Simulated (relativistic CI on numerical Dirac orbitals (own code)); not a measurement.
# Slater and spin-orbit integrals, Ts⁶⁴⁺

Computed by Dirac-Coulomb-Breit CI, KLI orbitals optimised for each configuration, model QED (radiative potential, 1s self-energy scaled to tabulated hydrogen-like ionisation energies up to Z = 110 and extrapolated), unscaled Slater integrals (own radial code, finite nucleus).

Slater integrals F^k, G^k are unscaled and averaged over j, outside the closed core [Ar] 3d10 4p6 4d10; ζ comes from projecting the Hamiltonian with its Breit term on Σ l·s of the shell.

- 4s2 4f7: F^2(4f,4f) = 496130, F^4(4f,4f) = 326040, F^6(4f,4f) = 239330, ζ(4f) = 123290 cm⁻¹; <r>(4f) = 0.2154, <r^2>(4f) = 0.05254 (bohr units).
- 4s2 4f6 5s: F^2(4f,4f) = 498330, F^4(4f,4f) = 327570, F^6(4f,4f) = 240480, ζ(4f) = 124600, G^3(4f,5s) = 73188 cm⁻¹; <r>(4f) = 0.2146, <r^2>(4f) = 0.05214, <r>(5s) = 0.365, <r^2>(5s) = 0.1493 (bohr units).
- 4s2 4f5 5s2: F^2(4f,4f) = 500640, F^4(4f,4f) = 329170, F^6(4f,4f) = 241680, ζ(4f) = 125920 cm⁻¹; <r>(4f) = 0.2137, <r^2>(4f) = 0.05171 (bohr units).

Averages of the first 6 configurations, taken without configuration mixing, which lowers the lowest level and can move excited configurations by several eV; other configurations of the list can lie among them:

```json
{"Configuration": "4s2 4f7", "Parity": "odd", "States": "3432", "Average energy above the lowest level (eV)": "175.4"}
{"Configuration": "4s2 4f6 5s", "Parity": "even", "States": "6006", "Average energy above the lowest level (eV)": "842.6"}
{"Configuration": "4s2 4f5 5s2", "Parity": "odd", "States": "2002", "Average energy above the lowest level (eV)": "1529.4"}
{"Configuration": "4s 4f8", "Parity": "even", "States": "6006", "Average energy above the lowest level (eV)": "2600.7"}
{"Configuration": "4f9", "Parity": "odd", "States": "2002", "Average energy above the lowest level (eV)": "5031.7"}
{"Configuration": "4f7 5s2", "Parity": "odd", "States": "3432", "Average energy above the lowest level (eV)": "6393.1"}
```

Cost: the run behind this took 0.95 s (wall time) on one thread (processor not recorded).
